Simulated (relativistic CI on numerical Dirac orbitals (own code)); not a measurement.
Calculated levels, Lv⁶⁰⁺

Computed by Dirac-Coulomb-Breit CI, orbitals from a KLI potential per configuration, model QED (radiative potential, 1s self-energy scaled to tabulated hydrogen-like ionisation energies up to Z = 110 and extrapolated), unscaled Slater integrals (own radial code, finite nucleus).

CI space (outside the closed core [Ar] 3d10): 4s2 4p6 4d10 4f10, 4s2 4p6 4d9 4f11, 4s2 4p6 4d8 4f12, 4s2 4p6 4d10 4f9 5s, 4s2 4p6 4d10 4f8 5s2, 4s2 4p5 4d10 4f11, 4s2 4p4 4d10 4f12, 4s 4p6 4d10 4f11, 4s2 4p5 4d9 4f12, 4p6 4d10 4f12, 4s 4p6 4d9 4f12. Levels of other configurations are missing.

| No. | Configuration | Term | J | E (cm⁻¹) | % | Next component (%) | Lifetime (s) | jj configuration (%) |
| --- | --- | --- | --- | --- | --- | --- | --- | --- |
| 41 | 4s2 4p6 4d10 4f10 | 3P | 1 | 736857 | 57 | 34 3D | 2.10e-06 | 4f5/2^5 4f7/2^5 (96) |
| 42 | 4s2 4p6 4d10 4f10 | 3H | 5 | 738300 | 50 | 43 1H | 5.44e-06 | 4f5/2^5 4f7/2^5 (98) |
| 43 | 4s2 4p6 4d10 4f10 | 5I | 6 | 771256 | 66 | 21 3H | 3.27e-07 | 4f5/2^4 4f7/2^6 (98) |
| 44 | 4s2 4p6 4d10 4f10 | 5I | 5 | 814243 | 35 | 25 3G | 4.56e-07 | 4f5/2^4 4f7/2^6 (97) |
| 45 | 4s2 4p6 4d10 4f10 | 3K | 7 | 819090 | 27 | 24 3I | 5.24e-07 | 4f5/2^4 4f7/2^6 (97) |
| 46 | 4s2 4p6 4d10 4f10 | 3K | 8 | 823610 | 39 | 37 3M | 5.39e-07 | 4f5/2^4 4f7/2^6 (99) |
| 47 | 4s2 4p6 4d10 4f10 | 5I | 4 | 824453 | 28 | 19 5F | 3.95e-07 | 4f5/2^4 4f7/2^6 (98) |
| 48 | 4s2 4p6 4d10 4f10 | 5F | 2 | 831891 | 65 | 30 1D | 4.44e-07 | 4f5/2^4 4f7/2^6 (99) |
| 49 | 4s2 4p6 4d10 4f10 | 3G | 3 | 841023 | 38 | 25 5F | 4.36e-07 | 4f5/2^4 4f7/2^6 (99) |
| 50 | 4s2 4p6 4d10 4f10 | 3P | 1 | 855732 | 58 | 30 5F | 6.07e-07 | 4f5/2^4 4f7/2^6 (96) |
| 51 | 4s2 4p6 4d10 4f10 | 3M | 9 | 856641 | 78 | 22 3L | 8.22e-07 | 4f5/2^4 4f7/2^6 (100) |
| 52 | 4s2 4p6 4d10 4f10 | 5S | 2 | 857076 | 36 | 22 1D | 4.73e-07 | 4f5/2^4 4f7/2^6 (98) |
| 53 | 4s2 4p6 4d10 4f10 | 5G | 4 | 863249 | 41 | 27 3F | 3.86e-07 | 4f5/2^4 4f7/2^6 (98) |
| 54 | 4s2 4p6 4d10 4f10 | 3G | 4 | 867396 | 25 | 23 3F | 7.67e-07 | 4f5/2^4 4f7/2^6 (99) |
| 55 | 4s2 4p6 4d10 4f10 | 3L | 8 | 873543 | 40 | 40 1L | 1.23e-06 | 4f5/2^4 4f7/2^6 (98) |
| 56 | 4s2 4p6 4d10 4f10 | 3K | 6 | 873550 | 44 | 43 3H | 8.56e-07 | 4f5/2^4 4f7/2^6 (98) |
| 57 | 4s2 4p6 4d10 4f10 | 3F | 2 | 883922 | 36 | 26 5G | 5.46e-07 | 4f5/2^4 4f7/2^6 (98) |
| 58 | 4s2 4p6 4d10 4f10 | 5D | 3 | 889029 | 31 | 26 3F | 7.51e-07 | 4f5/2^4 4f7/2^6 (99) |
| 59 | 4s2 4p6 4d10 4f10 | 3K | 7 | 891170 | 34 | 26 3L | 1.10e-06 | 4f5/2^4 4f7/2^6 (97) |
| 60 | 4s2 4p6 4d10 4f10 | 3I | 5 | 892205 | 41 | 24 3H | 7.57e-07 | 4f5/2^4 4f7/2^6 (97) |
| 61 | 4s2 4p6 4d10 4f10 | 3P | 0 | 893412 | 76 | 21 5D | 9.50e-07 | 4f5/2^4 4f7/2^6 (93) |
| 62 | 4s2 4p6 4d10 4f10 | 3I | 6 | 906169 | 43 | 32 1I | 9.95e-07 | 4f5/2^4 4f7/2^6 (97) |
| 63 | 4s2 4p6 4d10 4f10 | 1N | 10 | 924375 | 79 | 21 3M | 1.96e-06 | 4f5/2^4 4f7/2^6 (99) |
| 64 | 4s2 4p6 4d10 4f10 | 3H | 4 | 928871 | 39 | 37 3F | 6.53e-07 | 4f5/2^4 4f7/2^6 (99) |
| 65 | 4s2 4p6 4d10 4f10 | 3H | 5 | 929823 | 46 | 23 3G | 8.21e-07 | 4f5/2^4 4f7/2^6 (98) |
| 66 | 4s2 4p6 4d10 4f10 | 5D | 2 | 942909 | 56 | 25 3P | 4.26e-07 | 4f5/2^4 4f7/2^6 (98) |
| 67 | 4s2 4p6 4d10 4f10 | 3F | 3 | 950412 | 53 | 30 3G | 7.82e-07 | 4f5/2^4 4f7/2^6 (98) |
| 68 | 4s2 4p6 4d10 4f10 | 3K | 6 | 953709 | 49 | 36 3H | 5.91e-07 | 4f5/2^4 4f7/2^6 (99) |
| 69 | 4s2 4p6 4d10 4f10 | 1L | 8 | 961514 | 54 | 37 3K | 1.67e-06 | 4f5/2^4 4f7/2^6 (99) |
| 70 | 4s2 4p6 4d10 4f10 | 3G | 4 | 964231 | 40 | 38 3H | 9.83e-07 | 4f5/2^4 4f7/2^6 (99) |
| 71 | 4s2 4p6 4d10 4f10 | 3G | 5 | 982003 | 44 | 24 1H | 7.32e-07 | 4f5/2^4 4f7/2^6 (95) |
| 72 | 4s2 4p6 4d10 4f10 | 3I | 7 | 987974 | 58 | 36 3K | 9.90e-07 | 4f5/2^4 4f7/2^6 (99) |
| 73 | 4s2 4p6 4d10 4f10 | 1F | 3 | 992715 | 43 | 28 3G | 9.54e-07 | 4f5/2^4 4f7/2^6 (97) |
| 74 | 4s2 4p6 4d10 4f10 | 5D | 0 | 993883 | 49 | 44 1S | 3.83e-07 | 4f5/2^4 4f7/2^6 (96) |
| 75 | 4s2 4p6 4d10 4f10 | 3I | 5 | 1014671 | 59 | 22 3H | 8.32e-07 | 4f5/2^4 4f7/2^6 (98) |
| 76 | 4s2 4p6 4d10 4f10 | 1D | 2 | 1024702 | 49 | 25 3F | 1.06e-06 | 4f5/2^4 4f7/2^6 (95) |
| 77 | 4s2 4p6 4d10 4f10 | 1I | 6 | 1027859 | 65 | 18 3H | 1.52e-06 | 4f5/2^4 4f7/2^6 (96) |
| 78 | 4s2 4p6 4d10 4f10 | 3G | 3 | 1037084 | 57 | 33 3D | 6.51e-07 | 4f5/2^4 4f7/2^6 (98) |
| 79 | 4s2 4p6 4d10 4f10 | 3F | 4 | 1043780 | 35 | 31 1G | 7.67e-07 | 4f5/2^4 4f7/2^6 (97) |
| 80 | 4s2 4p6 4d10 4f10 | 3D | 1 | 1075235 | 47 | 46 3P | 6.37e-07 | 4f5/2^4 4f7/2^6 (94) |
| 81 | 4s2 4p6 4d10 4f10 | 3H | 4 | 1114447 | 70 | 14 3F | 6.69e-07 | 4f5/2^4 4f7/2^6 (97) |
| 82 | 4s2 4p6 4d10 4f10 | 3F | 2 | 1118204 | 60 | 29 3P | 5.54e-07 | 4f5/2^4 4f7/2^6 (97) |
| 83 | 4s2 4p6 4d10 4f10 | 3H | 6 | 1135811 | 78 | 14 1I | 8.89e-07 | 4f5/2^4 4f7/2^6 (98) |
| 84 | 4s2 4p6 4d10 4f10 | 3H | 5 | 1193589 | 44 | 38 5I | 2.50e-07 | 4f5/2^3 4f7/2^7 (98) |
| 85 | 4s2 4p6 4d10 4f10 | 1G | 4 | 1197156 | 73 | 17 3F | 1.18e-06 | 4f5/2^4 4f7/2^6 (94) |

Energies count from the lowest computed level; lifetimes are radiative, by E1, M1, E2, M2 decay to levels of this space only. Filled j subshells are mostly left out of the jj labels.

The mean weight of the leading LS term, summed over parents, in these 45 levels is 50 %, and that of the leading jj configuration (from the same eigenvectors) 97 %, so jj coupling describes them better and the LS labels are nominal.

At this charge energies of transitions that change n are usually good to better than 1 %, and those within a shell (Δn = 0) to a few per cent.

LS names give the leading component of a level, which can be under half, so a name can repeat, a term be missing and a line seem to break the LS rules.

The run behind this took 1.3 s of wall time on one thread (processor not recorded).
